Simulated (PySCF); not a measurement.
Here is a job for PySCF.
```python
from pyscf import gto, scf, dft

mol = gto.M(
    atom='''
Cl    2.230833    0.178301    0.001666
C     0.505653    0.040415    0.000378
C    -0.270115    1.188040    0.019311
C    -1.649225    1.070452    0.018162
C    -2.244936   -0.179428   -0.001677
C    -1.458233   -1.318817   -0.020483
C    -0.077952   -1.215859   -0.019571
H     0.201293    2.158229    0.034705
H    -2.258747    1.961460    0.032865
H    -3.320984   -0.265432   -0.002481
H    -1.918469   -2.295326   -0.035985
H     0.541595   -2.098853   -0.034150
''',
    basis='sto-3g',
    charge=0,
    spin=0,
    verbose=4,
)

mf = dft.RKS(mol)
mf.xc = 'm06'
mf.kernel()
```

Task: What does this run give for the nuclear repulsion energy, dipole moment, HOMO energy, HOMO-LUMO gap, Mulliken (on the basis functions themselves) charges in atom order?

Result: 
```yaml
nuclear_repulsion_energy: 317.5051 Eh
dipole_moment: 2.08 D
HOMO energy: -5.65 eV
HOMO-LUMO gap: 7.66 eV
Mulliken (on the basis functions themselves) charges in atom order: Cl1 -0.11, C2 0.02, C3 -0.08, C4 -0.08, C5 -0.08, C6 -0.08, C7 -0.08, H8 0.10, H9 0.09, H10 0.09, H11 0.09, H12 0.10
```
